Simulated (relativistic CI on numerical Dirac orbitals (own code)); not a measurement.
Calculated at this level of theory: Dirac-Coulomb-Breit CI, separate exchange-only KLI orbitals for each configuration, model QED, unscaled Slater integrals (own radial code, finite nucleus).

The strongest absorption lines from the ground level of an ion, among the configurations computed and to levels below about 3380 eV (vacuum wavelength in nm, gf): 0.37755 (2.5), 0.37882 (5.3), 0.37883 (4.5), 0.37983 (0.66), 0.38068 (1.8), 0.40586 (0.53), 0.41025 (0.94), 1.9869 (0.7).

**Question.** Which ion is it?
A. Bk⁷⁰⁺
B. Pb⁵⁵⁺
C. Fr⁶⁰⁺
D. Fr⁶²⁺

**Answer.** C. Fr⁶⁰⁺ has 27 electrons and the ground level 3s²3p⁶3d⁹ ²D5/2; the strongest line goes to 3s²3p⁶3d⁸4f ²F°7/2. The pattern of lines fixes the number of electrons, and along that sequence the line energies rise steadily with the charge (about as its square where n changes within one kind of shell, about linearly where n is kept but much faster in heavy ions where fine structure, which grows about as Z⁴, sets the gap, and irregularly where shells cross), which fixes Z. Configurations outside the model, such as inner-shell arrays, can give stronger lines. At this charge energies of transitions that change n are usually good to better than 1 %, and those within a shell (Δn = 0) to a few per cent.

LS names give the leading component of a level, which can be under half, so a name can repeat, a term be missing and a line seem to break the LS rules.

The calculation behind this took 0.83 s on one thread (processor not recorded).
